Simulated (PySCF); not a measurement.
One ligand changed at a time: L-Cu-X. Gas-phase values, no solvent. One relaxed conformer stands for each flexible species; it need not be the lowest. Multiplicities are imposed; where one is given, others were not computed.

The numbers are results of B3LYP-D3(BJ)/def2-TZVP // TPSS-D3(BJ)/def2-SVP run with PySCF, not measurements. All candidates: neutral, multiplicity 1. B3LYP has the VWN-RPA correlation part, as in Gaussian. 

```json
{
 "HOMO": "-5.79 eV",
 "HOMO–LUMO gap": "4.32 eV",
 "LUMO": "-1.48 eV"
}
```

### Question
Say which member has these values.
A) [Cu(NH3)(H)]
B) [Cu(CNH)(CH3)]
C) [Cu(NH3)(CH3)]
D) [Cu(CNH)(H)]

### Answer
B, [Cu(CNH)(CH3)]. The others give [Cu(NH3)(H)]: -5.55 eV, 4.81 eV, -0.74 eV; [Cu(CNH)(H)]: -6.18 eV, 4.55 eV, -1.63 eV; [Cu(NH3)(CH3)]: -5.28 eV, 4.52 eV, -0.76 eV
